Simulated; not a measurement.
Results of a calculation; reference values are marked as such.
Initial-state core-level shifts of the lawrencium ion Lr3+ when its valence configuration changes from [Rn] 5f14. Level of theory: Dirac Kohn-Sham, PBEsol, spin-unpolarised, spherical densities, finite nucleus; open shells fill j = l - 1/2 first; Fermi nuclear charge, rms radius 5.95 fm (estimated from 0.836 A^(1/3) + 0.57 fm) (a radial shooting solver on a logarithmic mesh with Libxc functionals). Shifts are changes of the shell-averaged eigenvalues in eV (positive: less bound); the change of the density at the nucleus, which sets a Mossbauer isomer shift, is in e/bohr^3, on a base of 1.572e+07.

| valence | 4p | 5s | 5d | 6p | density at nucleus |
|---|---|---|---|---|---|
| 5f13 6d1 | -6.553 | -6.442 | -6.021 | -3.164 | +271 |
| 5f13 7s1 | -8.809 | -8.696 | -8.304 | -5.224 | +1065 |
| 5f11 7s1 7p2 | -29.999 | -29.420 | -27.950 | -17.553 | +2210 |
| 5f13 7p1 | -9.842 | -9.729 | -9.337 | -6.191 | +410 |
| 5f12 6d2 | -13.392 | -13.112 | -12.192 | -6.252 | +564 |
| 5f11 6d1 7p2 | -27.433 | -26.881 | -25.402 | -15.397 | +1221 |
| 5f12 6d1 7p1 | -16.766 | -16.476 | -15.576 | -9.304 | +715 |
| 5f12 7s1 7p1 | -19.188 | -18.886 | -18.004 | -11.422 | +1602 |
| 5f11 6d3 | -20.489 | -19.977 | -18.481 | -9.262 | +876 |

Run times: 10 timed runs behind this took 0.26 to 0.29 s of wall time each (median 0.28 s), on one thread (processor not recorded).
